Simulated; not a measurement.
A made-up structure of CH₃B₂O, doublet:

| atom | x (Å) | y (Å) | z (Å) |
| --- | --- | --- | --- |
| B1 | 0.1440 | 0.2281 | -1.1361 |
| C2 | -0.5006 | -0.1311 | 0.1964 |
| B3 | 0.2600 | -0.2479 | 1.4884 |
| O4 | 0.8828 | -0.3291 | 2.5197 |
| H5 | 1.2265 | -0.1917 | -1.4229 |
| H6 | -0.4333 | 0.9430 | -1.9026 |
| H7 | 0.3585 | -0.0259 | -0.0352 |

It is relaxed with PBE-D4/def2-SVP and then PBE0-D4/def2-TZVP. Atoms count as bonded within 1.22 times the sum of their covalent radii (H–H: 0.88 Å). The end point is not checked to be a true minimum.

(1) Does its bonding change? (A judgement: the text doesn't fix the answer.)

Results:

(1) The calculation gives: Yes. Formed: none; broken: B1–H7.

Where it ends: The first stage lowers the energy by 4.67 eV in 18 steps. It ends as CH₃B₂O ([BH2][CH][B][O]):
```tsv
atom	x (Å)	y (Å)	z (Å)
B1	0.1440	0.0073	-1.2015
C2	0.4151	0.5077	0.2115
B3	0.3788	-0.3720	1.4308
O4	0.3360	-1.0886	2.4017
H5	0.5334	-1.0672	-1.5536
H6	-0.4713	0.6913	-1.9669
H7	0.6021	1.5669	0.3858
```

Labels in which every atom is bracketed show which atoms are joined, not bond orders.

For scale, one of the runs: PBE0-D4/def2-TZVP relaxation, 142 basis functions, launched by `dft run in.yaml --threads 2 --pin off --events-out ev --progress --plain --max-ram 4352MiB`. Hardware: 2 CPU threads of an Arm Neoverse V2, shared host. Wall time about 23 s.
